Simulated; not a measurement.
Program: an electronic-structure code. Geometries: PBE0-D4/def2-TZVP. ΔE: electronic, gas phase. CCSD(T)/CBS adds triple-zeta CCSD(T) − MP2 to the extrapolated MP2 energy (def2 sets, frozen cores). Functionals use def2-TZVPP. HSE06 is defined as in plane-wave codes. def2 core potentials past Kr. For Ge, Sn outer-core shells are correlated without core-valence functions, which leaves a few kJ/mol of doubt a bond. Scalar relativity is left out up to krypton. One conformer a species, not always the lowest.

Consider the ligand exchange at the Si–O bond: `[SiH3][O][SnH2][Cl]` + `[CH3][Ge][OH]` → `[CH3][Ge][O][SiH3]` + `[OH][SnH2][Cl]`.

Is it downhill or uphill in electronic energy at CCSD(T)/CBS, and by how much? (An estimate is asked.)

The calculation gave: Uphill: ΔE = +5.5 kJ/mol.

What do these levels give: BLYP-D4, HSE06-D4, B2PLYP, BHLYP, HF/def2-SVP, CCSD(T)/def2-SVP? (Best estimate.)

The calculation gave: BLYP-D4 2.8, HSE06-D4 3.8, B2PLYP 3.0, BHLYP 3.1, HF/def2-SVP 6.2, CCSD(T)/def2-SVP 7.4 kJ/mol.

Largest T1 diagnostic among the species: 0.014.

Leaving LDA and LC-ωPBE aside and taking each functional with its dispersion term where it has one, the values, not all of them listed here, spread over 2.2 kJ/mol, from BLYP-D4 to ωB97M-V.

Wall-clock times of runs on species here (6 to 10 atoms): BLYP-D4/def2-TZVPP single point (4 runs), 1.1 to 4.7 s each; PBE0-D4/def2-TZVP vibrational analysis (4 runs), 67 s to 7.9 min each. They ran on 2 to 4 threads of Intel Xeon Platinum 8581C (where recorded). Some hosts were shared, so the times are rough. The program was a development build.
